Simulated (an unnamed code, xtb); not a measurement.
## Ranking isomers of C4H8SSi

4 gas-phase structures of C4H8SSi, from a drawn sample of its isomers (lower ones may exist). Each was relaxed with GFN2-xTB; where two conformers were screened, the lower at r2SCAN-D4/def2-SVP is listed:

A. `C#C[C@@H](S)[SiH2]C`, a singlet
B. `C#CC[Si@@H](C)S`, a singlet
C. `C#C[Si](C)(C)S`, a singlet
D. `C#CC[SiH2]CS`, a singlet

Make a reasoned guess at their ranking by r2SCAN-D4/def2-SVP single-point energy.

Calculated order at r2SCAN-D4/def2-SVP: C (0.000), B (0.522), A (1.796), D (1.806) eV. Less than 1 kcal/mol parts A and D, so the order within that pair means little.

Energies above the lowest of each column, in eV; the last columns are at B3LYP/def2-SVP geometries and were run for some of them only (a dash: not run or not comparable):

```
structure  GFN2-xTB  HF/STO-3G  r2SCAN-D4/def2-SVP  B3LYP/def2-SVP  CCSD(T)/def2-SVP + ΔMP2/def2-TZVPP
        C     0.288      0.000               0.000           0.000                               0.000
        B     0.000      0.686               0.522           0.491                               0.634
        A     0.846      1.660               1.796           1.706                               1.903
        D     0.918      1.659               1.806               –                                   –
```

CCSD(T)/def2-SVP + ΔMP2/def2-TZVPP puts C lowest of those it was run on; GFN2-xTB picks B. Flexible structures stand in one conformer each, not always the lowest. Frequencies (GFN2-xTB) were run for A, B, C alone. The ΔMP2 step shifts differences by up to 0.212 eV, which makes them less sure. ΔMP2 is the change of the MP2 energy from the smaller to the larger basis.

Over these structures GFN2-xTB departs from r2SCAN-D4/def2-SVP by 0.403 eV on average once a common shift is removed. The r2SCAN-D4/def2-SVP energy: about 5.3 s on a shared host (unnamed code).

Hardware for the timed run behind this: 2 threads of Arm Neoverse N1. The machine was shared with other jobs.
